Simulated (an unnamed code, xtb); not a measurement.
PBE against CCSD(T) for [TeH3]−, multiplicity 1. Each level is taken at its own relaxed geometries (xtb for GFN1-xTB; the unnamed code for the rest; where no basis is named, def2-TZVPD with def2 ECPs; correlated levels with the program's default frozen cores; DFT functionals carry a dispersion term only where D3 is named).

The structure compared is the lowest at CCSD(T) among those that both levels reach and that pass the checks made (modes over 15 cm⁻¹, clear bonding, no singlet with degenerate open orbitals and, where defined, T1 under 0.022 for singlets or 0.03 for open shells and <S²> within 0.1 of the pure value). Its geometry at CCSD(T):

```xyz
4

Te    -0.5454     0.0000     0.0000
H     -0.2797     0.0000     1.9325
H     -0.2797     0.0000    -1.9325
H      1.1047     0.0000     0.0000
```
Charge -1, spin multiplicity 1.

```
quantity                               GFN1-xTB     HF  PBE    MP2  CCSD(T)
-------------------------------------  --------  -----  ---  -----  -------
shortest Te–H bond (Å)                    1.672  1.640    …  1.638    1.650
longest Te–H bond (Å)                     1.958  1.932    …  1.927    1.951
highest mode (cm⁻¹)                        2001   2244    …   2210     2130
harmonic zero-point energy (kcal/mol)     10.57  10.00    …   9.88     9.47
```

Problem. Estimate the withheld PBE values from the levels shown.

Solution. 
- shortest Te–H bond (Å), PBE: 1.671
- longest Te–H bond (Å), PBE: 1.974
- highest mode (cm⁻¹), PBE: 2032
- harmonic zero-point energy (kcal/mol), PBE: 9.14

PBE − CCSD(T): shortest Te–H bond (Å) +0.021; longest Te–H bond (Å) +0.023; highest mode (cm⁻¹) -97; harmonic zero-point energy (kcal/mol) -0.33.

The ab initio and DFT runs are restricted. Only some starts were tried; other isomers or loose complexes may lie lower. Modes are matched by rank, not by symmetry. 

CCSD(T) is a level with limits of its own, so these are differences from it and not errors. Differences are taken before rounding.
CCSD(T): Frozen orbitals beyond the core potentials: 4.
Bonds are judged by distance (1.2 times the sum of covalent radii, 1.32 for bridging hydrogen, 1.5 where pieces are held stiffly; atoms across a flat four-ring of two O, N, S or halogen bridges, and doubly bridged s-block atoms, are not joined).
